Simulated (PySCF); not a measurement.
Cl2H2SSi. Atoms are numbered in the order given.

```xyz
6

Si    -0.0664     0.0128     0.5133
S      1.8117    -0.8023    -0.0657
Cl    -0.3032     1.9439    -0.1733
Cl    -1.4795    -1.2124    -0.3367
H     -0.2693     0.0500     1.9791
H      2.5169     0.1722     0.5561
```
Charge 0, spin multiplicity 1.

Geometry: r2SCAN-D4/def2-SVP. The values are those of a single conformer.

Computed with ωB97X/def2-TZVPD in PySCF.

Atomic charges (e):

```csv
atom,IAO,meta-Löwdin
Si1,0.94,0.83
S2,-0.29,…
Cl3,-0.32,…
Cl4,-0.31,…
H5,-0.13,-0.10
H6,0.11,…
```

Question: What belongs in the gaps? (Estimate from the structure and the level; the computed values follow.)

Answer: 
- S2, meta-Löwdin: -0.27
- Cl3, meta-Löwdin: -0.29
- Cl4, meta-Löwdin: -0.28
- H6, meta-Löwdin: 0.11
